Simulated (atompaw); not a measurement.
**beryllium PAW (atompaw): all-electron and pseudo phase curves**

atompaw 4.2.0.5 input, output lines left out:

```
Be 4
GGA-PBE scalarrelativistic loggrid 1500 logderivrange -10 5 376
2 2 0 0 0 0
2 1 0
0 0 0
v
v
v
1
3.00 2.55 2.20 2.35
n
y
0.3
n
custom polynom gramschmidtortho besselshape
bessel
0.50
0.70
3.00
3.00
```

The phase is arctan(r·u′/u) with u = r·R(r), unwrapped; energies in Ry, scanned from -10 to 5 Ry. A pole is an energy at which the radial function vanishes at the test radius. The pseudo phase is shifted by a multiple of π to meet the all-electron one at the reference energy, and phase errors are pseudo minus all-electron; the curves can meet again beyond the range given. Levels narrower than the energy grid can be missing from the lists of poles.

| channel | radius (bohr) | reference energy (Ry) | poles, all-electron | poles, pseudo | unbroken range about the reference energy with phases within 0.05 rad | phase error 1 Ry above the reference energy (rad) |
| --- | --- | --- | --- | --- | --- | --- |
| s | 3.01 | -0.41 | 0.21, 4.60 | 0.21, 4.82 | below 1.8 | +0.002 |
| p | 3.01 | -0.15 | 0.48, 4.02 | 0.48, 4.20 | below 2.0 | +0.000 |

Phases in the s channel:

| E (Ry) | all-electron | pseudo |
| --- | --- | --- |
| -10.00 | 1.463 | 1.463 |
| -9.76 | 1.462 | 1.462 |
| -9.52 | 1.460 | 1.460 |
| -9.28 | 1.459 | 1.459 |
| -9.04 | 1.457 | 1.457 |
| -8.80 | 1.456 | 1.456 |
| -8.56 | 1.454 | 1.454 |
| -8.32 | 1.452 | 1.452 |
| -8.08 | 1.450 | 1.450 |
| -7.84 | 1.448 | 1.448 |
| -7.60 | 1.446 | 1.446 |
| -7.36 | 1.444 | 1.444 |
| -7.12 | 1.442 | 1.442 |
| -6.88 | 1.439 | 1.439 |
| -6.64 | 1.437 | 1.437 |
| -6.40 | 1.434 | 1.434 |
| -6.16 | 1.431 | 1.431 |
| -5.92 | 1.428 | 1.428 |
| -5.68 | 1.425 | 1.425 |
| -5.44 | 1.421 | 1.421 |
| -5.20 | 1.417 | 1.417 |
| -4.96 | 1.413 | 1.413 |
| -4.72 | 1.409 | 1.409 |
| -4.48 | 1.404 | 1.404 |
| -4.24 | 1.398 | 1.398 |
| -4.00 | 1.392 | 1.392 |
| -3.76 | 1.385 | 1.385 |
| -3.52 | 1.378 | 1.378 |
| -3.28 | 1.369 | 1.369 |
| -3.04 | 1.359 | 1.359 |
| -2.80 | 1.348 | 1.348 |
| -2.56 | 1.334 | 1.334 |
| -2.32 | 1.318 | 1.318 |
| -2.08 | 1.297 | 1.297 |
| -1.84 | 1.269 | 1.270 |
| -1.60 | 1.232 | 1.232 |
| -1.36 | 1.175 | 1.176 |
| -1.12 | 1.080 | 1.080 |
| -0.88 | 0.880 | 0.880 |
| -0.64 | 0.293 | 0.294 |
| -0.40 | -0.845 | -0.845 |
| -0.16 | -1.330 | -1.329 |
| 0.08 | -1.511 | -1.510 |
| 0.32 | -1.610 | -1.609 |
| 0.56 | -1.681 | -1.679 |
| 0.80 | -1.745 | -1.742 |
| 1.04 | -1.813 | -1.808 |
| 1.28 | -1.900 | -1.891 |
| 1.52 | -2.031 | -2.011 |
| 1.76 | -2.269 | -2.222 |
| 2.00 | -2.780 | -2.658 |
| 2.24 | -3.580 | -3.418 |
| 2.48 | -4.090 | -3.998 |
| 2.72 | -4.325 | -4.273 |
| 2.96 | -4.449 | -4.415 |
| 3.20 | -4.526 | -4.500 |
| 3.44 | -4.578 | -4.557 |
| 3.68 | -4.617 | -4.598 |
| 3.92 | -4.648 | -4.631 |
| 4.16 | -4.673 | -4.657 |
| 4.40 | -4.696 | -4.679 |
| 4.64 | -4.716 | -4.699 |
| 4.88 | -4.735 | -4.717 |

The atompaw run behind this needed 0.56 s of wall time on one thread (processor not recorded).
